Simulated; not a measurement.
`C[CH](C)[InH2]` + `FB1CN1` → `[InH2][B]1CN1` + `CC(C)F`  (formal exchange of groups at the In–C bond)

Gas-phase electronic energies from the program, PBE0-D4/def2-TZVP geometries. CCSD(T)/CBS adds triple-zeta CCSD(T) − MP2 to the extrapolated MP2 energy (def2 sets, frozen cores). DFT in def2-TZVPP. HSE06 is defined as in plane-wave codes. Elements past krypton have def2 core potentials. For In outer-core shells are correlated without core-valence functions, which leaves a few kJ/mol of doubt a bond.

```csv
level,ΔE (eV)
HSE06,1.12
CAM-B3LYP,1.13
```

Task: What does CCSD(T)/CBS give? (Estimate.)

Result: The calculation gave: +1.24 eV. The listed levels differ from it by -0.12, -0.11 eV.

Largest T1 diagnostic among the species: 0.015.

In def2-TZVPP, CCSD(T) changes the Hartree–Fock value by +0.08 eV (the triples alone add +0.01 eV) and MP2 changes it by +0.20 eV. The D4 term adds +0.05 eV with B3LYP and +0.03 eV with PBE0; it sums over pairs of atoms, weighted by their polarisabilities, and B3LYP, whose exchange is more repulsive, gets the larger term.

B3LYP here is the variant with VWN-RPA as its local correlation; programs differ in this.

CCSD(T)/CBS has its own doubt, a few kJ/mol and more with outer-core shells, so smaller differences from it don't rank the levels.

Wall-clock times of runs on species here (7 to 13 atoms): PBE0-D4/def2-TZVPP single point (4 runs), 1.8 to 7 s each; PBE0-D4/def2-TZVP vibrational analysis (4 runs), 56 s to 10 min each. They ran on 2 threads of Arm Neoverse V2 (where recorded). Some hosts were shared with other jobs. The program was a development build.
